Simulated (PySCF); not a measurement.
Intended: C$_{3}$H$_{3}$ (SMILES C#C[CH2]), doublet (typed; the unrestricted solution is spin-contaminated), at a GFN2-xTB geometry, HF/def2-SVP, TDA (PySCF).

Input for PySCF:
```python
from pyscf import gto, scf, tdscf

mol = gto.Mole()
mol.atom = '''
    C     0.00115726    0.01003220    0.11038988
    C     0.01388675    0.12038277    1.32463807
    C    -0.01295680   -0.11232118   -1.23593195
    H     0.02483153    0.21526197    2.36864642
    H     0.90225786   -0.24555186   -1.78366465
    H    -0.93961264   -0.07827287   -1.77955781
'''
mol.basis = 'def2-svp'
mol.spin = 1
mol.verbose = 4
mol.build()

mf = scf.UHF(mol)
mf.kernel()
td = mf.TDA()
td.nstate = 5
td.kernel()
td.analyze()
```

Output, abridged:

```
PySCF version 2.14.0

[INPUT] verbose = 4
[INPUT] num. atoms = 6
[INPUT] num. electrons = 21
[INPUT] charge = 0
[INPUT] spin (= nelec alpha-beta = 2S) = 1
[INPUT] symmetry False subgroup None
[INPUT] Mole.unit = angstrom
[INPUT] Symbol           X                Y                Z      unit          X                Y                Z       unit  Magmom
[INPUT]  1 C      0.001157260000   0.010032200000   0.110389880000 AA    0.002186904455   0.018958110427   0.208606640124 Bohr   0.0
[INPUT]  2 C      0.013886750000   0.120382770000   1.324638070000 AA    0.026242154260   0.227490465417   2.503203166472 Bohr   0.0
[INPUT]  3 C     -0.012956800000  -0.112321180000  -1.235931950000 AA   -0.024484803451  -0.212256268188  -2.335572894100 Bohr   0.0
[INPUT]  4 H      0.024831530000   0.215261970000   2.368646420000 AA    0.046924790954   0.406786168334   4.476093019732 Bohr   0.0
[INPUT]  5 H      0.902257860000  -0.245551860000  -1.783664650000 AA    1.705020249136  -0.464025764778  -3.370637686568 Bohr   0.0
[INPUT]  6 H     -0.939612640000  -0.078272870000  -1.779557810000 AA   -1.775610552780  -0.147914287284  -3.362876883731 Bohr   0.0

nuclear repulsion = 53.8286223922922
number of shells = 27
number of NR pGTOs = 93
number of NR cGTOs = 57
basis = def2-svp
ecp = {}

******** <class 'pyscf.scf.uhf.UHF'> ********
method = UHF
initial guess = minao
damping factor = 0
level_shift factor = 0
DIIS = <class 'pyscf.scf.diis.CDIIS'>
diis_start_cycle = 1
diis_space = 8
diis_damp = 0
SCF conv_tol = 1e-09
SCF conv_tol_grad = None
SCF max_cycles = 50
direct_scf = True
direct_scf_tol = 1e-13
number electrons alpha = 11  beta = 10
Set gradient conv threshold to 3.16228e-05
init E= -115.60703074287

cycle= 1 E= -115.110001023056  delta_E= 0.497  |g|= 0.224  |ddm|= 1.78
cycle= 2 E= -115.152796626579  delta_E= -0.0428  |g|= 0.0781  |ddm|= 0.346
cycle= 3 E= -115.160024118174  delta_E= -0.00723  |g|= 0.0415  |ddm|= 0.164
cycle= 4 E= -115.162349491443  delta_E= -0.00233  |g|= 0.0241  |ddm|= 0.0647
cycle= 5 E= -115.163726259855  delta_E= -0.00138  |g|= 0.0159  |ddm|= 0.0538
cycle= 6 E= -115.164508986019  delta_E= -0.000783  |g|= 0.00984  |ddm|= 0.0486
cycle= 7 E= -115.164881309656  delta_E= -0.000372  |g|= 0.00804  |ddm|= 0.0295
cycle= 8 E= -115.165340246077  delta_E= -0.000459  |g|= 0.00569  |ddm|= 0.0447
cycle= 9 E= -115.165708093838  delta_E= -0.000368  |g|= 0.00199  |ddm|= 0.0712
cycle= 10 E= -115.165726962253  delta_E= -1.89e-05  |g|= 0.000924  |ddm|= 0.0107
cycle= 11 E= -115.165731527631  delta_E= -4.57e-06  |g|= 0.000385  |ddm|= 0.00701
cycle= 12 E= -115.16573209628  delta_E= -5.69e-07  |g|= 0.000166  |ddm|= 0.0015
cycle= 13 E= -115.165732198998  delta_E= -1.03e-07  |g|= 7.71e-05  |ddm|= 0.000708
cycle= 14 E= -115.165732219816  delta_E= -2.08e-08  |g|= 3.17e-05  |ddm|= 0.000278
cycle= 15 E= -115.165732222403  delta_E= -2.59e-09  |g|= 1.44e-05  |ddm|= 9.72e-05
cycle= 16 E= -115.1657322228  delta_E= -3.97e-10  |g|= 4.31e-06  |ddm|= 4.58e-05
Extra cycle  E= -115.165732222821  delta_E= -2.14e-11  |g|= 2.67e-06  |ddm|= 6.67e-06
converged SCF energy = -115.165732222821  <S^2> = 0.96002773  2S+1 = 2.2000252
<class 'pyscf.tdscf.uhf.TDA'> does not have attributes  nstate

******** <class 'pyscf.tdscf.uhf.TDA'> for <class 'pyscf.scf.uhf.UHF'> ********
nstates = 3
deg_eia_thresh = 1.000e-03
wfnsym = None
conv_tol = 1e-05
eigh lindep = 1e-12
eigh level_shift = 0
eigh max_cycle = 100

Excitation energies (eV)
[4.56615634 5.48914684 5.91401046]

** Excitation energies and oscillator strengths **
Excited State   1:      4.56616 eV    271.53 nm  f=0.0000
      10b ->   11b     -0.97151
      10b ->   16b     -0.16312
Excited State   2:      5.48915 eV    225.87 nm  f=0.0040
      10a ->   12a      0.60302
      10a ->   16a     -0.24789
      10a ->   25a      0.10555
      11a ->   15a      0.13021
       9b ->   11b      0.21447
      10b ->   12b     -0.63564
      10b ->   15b      0.21504
      10b ->   24b      0.10507
Excited State   3:      5.91401 eV    209.64 nm  f=0.0313
      11a ->   15a      0.22321
       9b ->   11b      0.90333
      10b ->   12b      0.31182

** Transition electric dipole moments (AU) **
state          X           Y           Z        Dip. S.      Osc.
  1         0.0000     -0.0000      0.0000      0.0000      0.0000
  2        -0.0018     -0.0156     -0.1716      0.0297      0.0040
  3        -0.0048     -0.0420     -0.4625      0.2157      0.0313

** Transition velocity dipole moments (imaginary part, AU) **
state          X           Y           Z        Dip. S.      Osc.
  1         0.0000     -0.0000      0.0000      0.0000      0.0000
  2        -0.0003     -0.0022     -0.0240      0.0006      0.0019
  3        -0.0007     -0.0057     -0.0632      0.0040      0.0123

** Transition magnetic dipole moments (imaginary part, AU) **
state          X           Y           Z
  1        -0.0065     -0.0567     -0.6243
  2        -0.0000      0.0000     -0.0000
  3         0.0000     -0.0000      0.0000
```

Task: Find the mistake and give the fix.

Result: td.nstate is no attribute, so the default of three states ran. The run ends without an error and gives excitation energies of 4.57, 5.49, 5.91 eV, where the correct input gives 4.57, 5.49, 5.91, 6.41, 7.63 eV. Mend: td.nstates.
```diff
 td = mf.TDA()
-td.nstate = 5
+td.nstates = 5
 td.kernel()
```
